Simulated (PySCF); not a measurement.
Geometry (Å), atoms numbered from 1 in this order:
```xyz
24

Mo   -0.0153   -0.0250   -1.8462
Sb    0.0007    0.0051    0.8953
C     1.7546    0.7416    1.8841
C    -1.4939    1.1776    1.8888
C    -0.2498   -1.8509    1.9385
H     1.6321    0.6900    2.9748
H     1.9274    1.7830    1.5789
H     2.6195    0.1364    1.5785
H    -1.3917    2.2267    1.5781
H    -2.4883    0.8161    1.5909
H    -1.3824    1.1005    2.9792
H    -1.2160   -2.2924    1.6570
H     0.5528   -2.5410    1.6432
H    -0.2189   -1.6886    3.0249
C    -0.0312   -0.0364   -3.8403
O    -0.0399   -0.0438   -4.9880
C     2.0244    0.0080   -1.8462
O     3.1702    0.0268   -1.8430
C    -2.0543   -0.0573   -1.8079
O    -3.2000   -0.0756   -1.7840
C    -0.0490    2.0138   -1.8393
O    -0.0708    3.1597   -1.8330
C     0.0195   -2.0648   -1.8200
O     0.0427   -3.2103   -1.8046
```

Computed data (PySCF 2.14.0 with density-fitted response routines): PBE0/pcSseg-1 (def2-TZVP on Mo, def2-TZVP on Sb) with gauge-including orbitals, coordinates at the PBE0-D3(BJ)/def2-SVP level. Fast rotation and ring inversion assumed for equivalent nuclei, no solvent model, scalar relativity only through the core potential, single conformer.

Chemical shifts δ = σref − σ; TMS for ¹³C (σref 184.41), ¹H (σref 31.27); ¹⁷O (σref 334.56) vs H2O, all at this level.

| atoms | nucleus | count | δ (ppm) |
| --- | --- | --- | --- |
| C3/C4/C5 | ¹³C | 3 | 7.5 |
| O18/O20/O22/O24 | ¹⁷O | 4 | ? |
| C17/C19/C21/C23 | ¹³C | 4 | 220.8 |
| O16 | ¹⁷O | 1 | 429.2 |
| H6/H7/H8/H9/H10/H11/H12/H13/H14 | ¹H | 9 | 0.91 |
| C15 | ¹³C | 1 | ? |

**Question.** Fill in the missing shifts.

**Answer.** 
- C15: 224.5 ppm, carbon bonded to Mo, O
- O18/O20/O22/O24: 424.2 ppm, oxygen bonded to C

Mo, Sb is described by an effective core potential, so it has no shielding of its own here; spin–orbit effects on the atoms bonded to it, which can be large, are absent, and the values of these neighbours are rough. Shifts are as computed, not scaled to solution data. Of 1328 compounds with measured shifts, 309 miss one by over three times the rms of a fit or turn the order of signals round; such compounds aren't used in these exercises. Signals without a measured value on file couldn't be tested in this way. Unscaled 17O shifts of doubly bonded oxygen tend to come out too high, by tens of ppm or more. Experimental scales use liquid or dissolved standards, which lie at an offset from isolated H2O (liquid H2O: subtract about 36 ppm).

The PySCF run behind this (24 atoms in its input) took 80 s of wall time on 2 threads of AMD EPYC 9R45, with a peak memory of 3.4 GiB. The host was shared with other jobs, which can slow a run.
